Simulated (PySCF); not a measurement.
C4H7FO4Si.
SMILES with atom numbers: `[O:1]=[CH:2][O:3][C@@:4]1([F:5])[CH2:6][C@H:7]([O:8][SiH3:9])[O:10]1`

Geometry (GFN2-xTB, Å), atoms numbered from 1 in this order:
```xyz
17
C4H7FO4Si angstrom
O     -2.5333    1.4572    0.1803
C     -2.9070    0.3661    0.4727
O     -2.2011   -0.7664    0.4386
C     -0.8372   -0.7262    0.1205
F     -0.4582   -2.0292    0.2173
C     -0.3728   -0.0398   -1.1606
C      0.4348    0.8464   -0.1853
O      1.7734    0.7996   -0.3032
Si     2.7638   -0.2599    0.4791
O     -0.0808    0.0922    0.9378
H     -3.9228    0.1111    0.8119
H     -1.1412    0.4574   -1.7417
H      0.2518   -0.6782   -1.7788
H      0.0948    1.8864   -0.1205
H      3.9958    0.1797   -0.1585
H      2.4226   -1.6469    0.1594
H      2.7106   -0.0374    1.9199
```

NICS = −σ at a ghost point: NICS(0) at the centroid of the ring atoms, NICS(1) 1 Å to either side along the normal of their mean plane, zz for the tensor component along that normal. Level: GIAO PBE0/pcSseg-1 (PySCF, non-relativistic, gas phase) on the GFN2-xTB geometry, one conformer.

Ring bond lengths (Å), with Mayer bond orders in brackets: C4–C6 1.526 (1.04), C6–C7 1.546 (1.00), C7–O10 1.448 (0.88), O10–C4 1.382 (1.02).

Problem. Give the NICS values of each ring in ppm.

Solution. 
```
        ring                                             type  NICS(0)  NICS(1), two faces  NICS(1)zz, two faces  rms pucker (Å)  centre to ring atoms, mean (Å)
C4–C6–C7–O10  4-membered ring with O; formal bonds all single     -3.2         -0.2 / -0.8            2.4 / -4.0            0.00                            1.04
```

Problem. What can be read from them?

Solution. 
- C4–C6–C7–O10: mean NICS(1)zz -0.8 ppm, near zero. C4, C6, C7 have four or more neighbours; no verdict on aromaticity is drawn. The two faces differ by 6.4 ppm, so no symmetry operation interchanges them.

Problem. Give the inner angles of the rings and the Hirshfeld charges of the ring atoms.

Solution. 
- C4–C6–C7–O10: C4 93.6° (+0.228 e), C6 83.5° (-0.104 e), C7 90.3° (+0.119 e), O10 92.6° (-0.148 e); sum 360.0° against 360° for a flat convex ring.

Problem. What are the shieldings of the ring atoms and their hydrogens in the same run (means over atoms taken as equivalent)?

Solution. 
```tsv
atoms	environment	σ isotropic (ppm)
C4	sp3 carbon bearing two oxygens	62.8
C6	four-membered-ring carbon	139.1
C7	sp3 carbon bearing two oxygens	94.3
O10	cyclic ether oxygen	140.4
H12	methylene hydrogen	27.95
H13	methylene hydrogen	28.87
H14	methine hydrogen	25.55
```

Run time: the PBE0/pcSseg-1 NMR shielding run behind this (17 atoms in its input) took 59 s (wall time) on one thread of Arm Neoverse V1, with a peak memory of 0.94 GiB. The machine was shared with other jobs, which can slow a run.
